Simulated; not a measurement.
Species: the argon ion Ar+. Configuration: [Ne] 3s2 3p5.

All-electron calculation, scalar-relativistic Kohn-Sham, SCAN, spin-unpolarised, spherical densities, finite nucleus; meta-GGA in the generalised Kohn-Sham scheme; Fermi nuclear charge, rms radius 3.4274 fm. Program: a radial shooting solver on a logarithmic mesh with Libxc functionals.

Energy parts (hartree):
total: -528.87984
kinetic: 531.68943
electron-nucleus: -1253.79871
Hartree: 223.89127
exchange-correlation: -30.66183

Orbitals (lengths in bohr, moments of r in powers of bohr):
orbital,occ.,eigenvalue (hartree),<r>,<r^2>,<1/r>
1s,2,-115.7709,0.08575,0.009896,17.69
2s,2,-11.63933,0.4123,0.2017,3.570
2p,6,-9.09341,0.3758,0.1754,3.458
3s,2,-1.39242,1.374,2.180,1.005
3p,5,-0.82940,1.550,2.833,0.8753

The highest occupied level is 3p at -22.569 eV. The electron density at the nucleus is 4348 e/bohr^3 (large components only).

Run time: the calculation behind this needed 0.07 s of wall time on one thread (processor not recorded).
